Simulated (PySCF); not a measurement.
# Working out the ionisation energy of At⁺

At⁺ [Xe] 4f14 5d10 6s2 6p4 (3P) → At²⁺ [Xe] 4f14 5d10 6s2 6p3 (4S). Calculation: PySCF 2.14, in cc-pVDZ-PP with ECP60MDF; scalar relativity through the core potential. Frozen: 5s2 5p6 5d10. Energies in hartree (1 hartree = 27.21139 eV):

```tsv
part	At⁺ (lower)	At²⁺ (upper)
UHF	-261.021658	-260.410801
CCSD correlation	-0.060393	-0.045334
(T)	-0.000460	-0.000290
```

Task: What does Hartree-Fock give?

Result: (-260.410801) − (-261.021658) = 0.610857 hartree = 16.622 eV.

Task: What do CCSD and CCSD(T) give?

Result: The CCSD correlation energies differ by 0.015059 hartree = 0.410 eV and the triples by 0.000170 hartree = 0.005 eV, so CCSD gives 17.032 eV and CCSD(T) 17.037 eV.

Reference: 17.88 ± 0.02 eV (semi-empirical (NIST evaluation); NIST Atomic Spectra Database, ionization energies), between the lowest levels; spin-orbit coupling is absent from the calculation.

A double-zeta basis recovers only part of the correlation energy.

What remains against the reference includes basis incompleteness, the frozen core and higher excitations.

Of two of the runs behind this (PySCF), the shorter took 0.07 s of wall time and the longer 0.09 s, on one thread of Intel Xeon Platinum 8375C. The hosts were shared with other jobs, which can slow a run. Work shared with other runs, such as the integrals, isn't counted.
